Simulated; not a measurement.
Polarisability of neutral curium, [Rn] 5f7 6d1 7s2, at imaginary frequency. Calculated with a radial shooting solver on a logarithmic mesh with Libxc functionals: scalar-relativistic Kohn-Sham, exchange-only LDA, spin-unpolarised, spherical densities, finite nucleus; Fermi nuclear charge, rms radius 5.8153 fm. Response by self-consistent Sternheimer equations with the Hartree and adiabatic exchange-only LDA kernel, the relativistic mass of each level held fixed and spin-orbit coupling left out.

w (hartree),alpha1(iw) (bohr^3)
0.00266,166.8
0.0143,155.5
0.0360,130.5
0.0697,106.1
0.118,79.89
0.186,54.63
0.280,35.09
0.413,22.10
0.605,13.98
0.892,8.849
1.35,5.419
2.12,3.048
3.59,1.476
6.94,0.5457
17.5,0.1200

Static values: alpha1 = 167.3 bohr^3 (24.79 angstrom^3; uncoupled 349.5). C6 = 2322, triple-dipole C9 = 241000 atomic units. One-pole (London) frequency 4 C6 / (3 alpha1^2) = 0.111 hartree, against 0.047 for minus the highest occupied eigenvalue. Recommended static value: 144 bohr^3 (Schwerdtfeger and Nagle, 2023 table).

Beside tabulated values, note that spin-unpolarised runs miss the spin-polarisation part of the exchange energy of open shells.

The run behind this needed 1.4 s (wall time) on one thread (processor not recorded).
